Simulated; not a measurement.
Results of a calculation; reference values are marked as such.
Rn XXXIX, 48 electrons, occupied as [Kr] 4d10 4f2 (the NIST ground configuration).

Code: a radial shooting solver on a logarithmic mesh with Libxc functionals. Model: scalar-relativistic Kohn-Sham, PBEsol, spin-polarised, spherical densities, finite nucleus; open shells are filled with parallel spins first (spin-orbit coupling, left out, can overturn this in heavy ions); Fermi nuclear charge, rms radius 5.6915 fm.

Energy parts (eV):
part                       energy
total                  -618004.70
kinetic                 711299.43
electron-nucleus      -1473846.28
Hartree                 154073.64
exchange-correlation     -9531.49

Orbitals (lengths in bohr, moments of r in powers of bohr):
| orbital | occ. | eigenvalue (eV) | <r^4> |
|---|---|---|---|
| 1s up | 1 | -100064.2 | 2.787e-07 |
| 1s down | 1 | -100064.2 | 2.787e-07 |
| 2s up | 1 | -19490.15 | 0.00003941 |
| 2s down | 1 | -19490.01 | 0.00003940 |
| 2p up | 3 | -16770.66 | 0.00003379 |
| 2p down | 3 | -16770.54 | 0.00003378 |
| 3s up | 1 | -5937.771 | 0.001369 |
| 3s down | 1 | -5934.544 | 0.001367 |
| 3p up | 3 | -5166.440 | 0.001548 |
| 3p down | 3 | -5163.109 | 0.001546 |
| 3d up | 5 | -4431.969 | 0.001176 |
| 3d down | 5 | -4429.404 | 0.001173 |
| 4s up | 1 | -2448.789 | 0.02319 |
| 4s down | 1 | -2444.415 | 0.02324 |
| 4p up | 3 | -2177.027 | 0.02884 |
| 4p down | 3 | -2172.938 | 0.02891 |
| 4d up | 5 | -1890.951 | 0.03157 |
| 4d down | 5 | -1886.853 | 0.03168 |
| 4f up | 2 | -1605.616 | 0.02611 |
| 4f down | 0 | -1600.751 | 0.02627 |

The highest occupied level is 4f up at -1605.6 eV. The density falls to 0.001 e/bohr^3 at r = 1.02 bohr. Spin moment in Bohr magnetons: 2. Summed over all electrons, <r^2> = 3.379 bohr^2, which gives a Langevin (diamagnetic) susceptibility term of -2.68 x 10^-6 cm^3/mol.

The run behind this needed 0.32 s of wall time on one thread (processor not recorded).
